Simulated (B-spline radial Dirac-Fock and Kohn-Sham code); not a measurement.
**Levels of muonic ²⁶⁹Sg**

Nucleus: ²⁶⁹Sg, Gaussian distribution, rms radius 5.9666 fm (empirical formula).

The computed values come from a radial atomic solver: the Dirac equation of a negative muon with reduced mass in the field of a spherical finite nucleus, with the Uehling potential to all orders; nuclear polarisation, deformation, hyperfine structure, self-energy, higher-order vacuum polarisation, relativistic recoil and electron screening are left out. For strongly deformed nuclei the low levels mix with nuclear rotations, which this model lacks.

```
level  binding (keV)  point nucleus, no QED (keV)  vacuum polarisation (keV)  ⟨r⟩ (fm)
1s1/2          15110                        38680                     94.390       7.2
2s1/2           5624                        10160                     32.298      19.9
2p1/2           7694                        10160                     52.532      12.6
2p3/2           7362                         8219                     48.342      13.3
3s1/2           2833                         4280                     13.405      39.9
3p1/2           3485                         4280                     18.749      30.3
3p3/2           3398                         3701                     17.795      31.2
3d3/2           3681                         3701                     20.785      23.7
3d5/2           3571                         3571                     19.047      24.8
4d3/2           2061                         2075                      9.151      48.1
4d5/2           2017                         2019                      8.536      49.3
4f5/2           2027                         2019                      7.835      41.7
4f7/2           2001                         1994                      7.484      42.6
```

Question: By how much does the finite nuclear size lower the 1s binding energy?

Answer: By 23660 keV, 61.17 % of the point-nucleus value (point value plus vacuum polarisation less the binding energy). The 1s orbit has ⟨r⟩ = 7.2 fm.
